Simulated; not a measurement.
Relaxations of different proposals for one formula. [disilazane]+. Multiplicity 2 throughout.

Atoms are numbered as in this geometry, which each start damages in one way:

```xyz
10

Si     1.5056    -0.2734     0.3625
N      0.0713    -0.1020    -0.5914
Si    -1.5227     0.3758    -0.1147
H      2.5999    -0.4186    -0.5979
H      1.6281     0.9379     1.1690
H      1.4494    -1.4502     1.2392
H      0.1006    -0.6061    -1.4630
H     -2.2031    -0.6672     0.6635
H     -2.2477     0.6206    -1.3619
H     -1.3814     1.5831     0.6947
```
Charge +1, spin multiplicity 2.

A. bond Si1-H4 stretched by 0.5 A
B. positions of Si1 and N2 exchanged
C. all coordinates scaled by 1.25
D. all coordinates scaled by 0.88
E. positions of N2 and Si3 exchanged

Q: From which guess does PBE0/def2-TZVP, unrestricted reach the lowest energy?

A: B and E (final structure: lost Si–N, N–H, Si–H, Si–H …; formed Si–Si, N–H, N–H, N–H … (bonds: 3 H–N, 4 H–Si, 1 N–Si, 1 Si–Si); C1).

```json
[
 {"": "A", "first stationary point": "minimum", "final structure": "same bonds", "point group": "C2", "ΔE (kcal/mol)": "15.8"},
 {"": "B", "first stationary point": "minimum", "final structure": "lost Si–H, Si–H, Si–H, N–Si …; formed Si–Si, Si–H, N–H, N–H … (bonds: 3 H–N, 4 H–Si, 1 N–Si, 1 Si–Si)", "point group": "C1", "ΔE (kcal/mol)": "0.0"},
 {"": "C", "first stationary point": "probably a shallow saddle point (C2v; mode on H; against the end: another conformation, H–Si–N–Si torsions 0/121/122° against 16/103/140°)", "final structure": "same bonds", "point group": "C2", "ΔE (kcal/mol)": "15.8"},
 {"": "D", "first stationary point": "probably a shallow saddle point (C2v; mode on H; against the end: another conformation, H–Si–N–Si torsions 0/121/122° against 16/103/140°)", "final structure": "same bonds", "point group": "C2", "ΔE (kcal/mol)": "15.8"},
 {"": "E", "first stationary point": "minimum", "final structure": "lost Si–N, N–H, Si–H, Si–H …; formed Si–Si, N–H, N–H, N–H … (bonds: 3 H–N, 4 H–Si, 1 N–Si, 1 Si–Si)", "point group": "C1", "ΔE (kcal/mol)": "0.0"}
]
```

A symmetric start tends to keep its symmetry and may stop on a saddle point; such points were followed down their imaginary modes. ΔE is the electronic energy of the final structure above the lowest one found. Bonds are judged by distance (1.2 times the sum of covalent radii, 1.32 for bridging hydrogen, 1.5 where pieces are held stiffly; atoms across a flat four-ring of two O, N, S or halogen bridges, and doubly bridged s-block atoms, are not joined). These are local relaxations, not a global search.
